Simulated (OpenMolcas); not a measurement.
Co2+ with 2 ligands (cyanide (C-bound)) in linear coordination (D∞h). Ligand basis ANO-RCC-VDZP.

- Program: OpenMolcas 26.06
- Method: SS-CASPT2, IPEA 0.25 Eh, imaginary shift 0.1 Eh (closed shells correlated: 3s 3p and the ligand valence shells)
- Basis: ANO-RCC-VDZP [5s4p2d1f]
- Scalar Hamiltonian: DKH2, point nucleus
- Active space: 7 electrons in 5 orbitals (3d)
- State averaging: 2S+1 = 4 even, 10 roots; 2S+1 = 2 even, 40 roots
- Spin-orbit coupling: RASSI with atomic mean-field integrals over the reference wave functions

All ligands move together. At R = 1.73 Å the first state of the same spin is 1450 cm-1, and at R = 1.87 Å it is 1400 cm-1.

**Question.** A third run gives 1430 cm-1. What distance was it run at?

**Answer.** With a power law R^-n the two known points give n = -ln(1400 / 1450) / ln(1.87 / 1.73) = 0.45. Then R = 1.73 × (1450 / 1430)^(1/0.45) = 1.784 Å. The run was at 1.77 Å, so the estimate is off by +0.014 Å.

Roots that are degenerate in the reference are averaged as groups; the widest CASPT2 spread within a group is 37 cm-1 (the 2-fold group of multiplicity 2 near 35300 cm-1 above the lowest state of its run, R = 1.77). Shifts and gaps below about the spread of the groups concerned are not significant. Over all roots computed the reference weight is 0.72 to 0.75 in R = 1.73, 0.73 to 0.75 in R = 1.77, 0.74 to 0.76 in R = 1.87; a low but even weight reflects the number of correlated electrons. A single d shell leaves out the double-shell effect, which counts most for late 3d ions, where the CASPT2 field can be off either way by tens of per cent. Ligand-to-metal charge-transfer states are missing. With cyanide B can be far above the real value. With no ligand orbital active B as a rule stays too high, so bands that hang on it stand too high and its fall with covalency is understated. No π* orbital is active, which lowers the field, and the bond length is a model value, so 10Dq can be off either way by tens of per cent, and charge-transfer states below the high d-d states are missing. The least metal-like active orbital is 81 % on the metal (Löwdin) and no ligand orbital is active, so the numbers are rough (holds for R = 1.73). The least metal-like active orbital is 83 % on the metal (Löwdin) and no ligand orbital is active, so the numbers are rough (holds for R = 1.77). No measured value stands beside these numbers; the geometry is a model, was not optimised and need not be the one that this ion takes.

Run times: 3 timed runs behind this (inputs of 5 atoms) needed 31 to 38 s of wall time each, on one thread of Arm Neoverse V1 or Arm Neoverse V2. Launch command: `OMP_NUM_THREADS=1 MOLCAS_MEM=2457 MOLCAS_PROJECT=a pymolcas a.inp > a.log`. The hosts were shared with other jobs, which can slow a run.
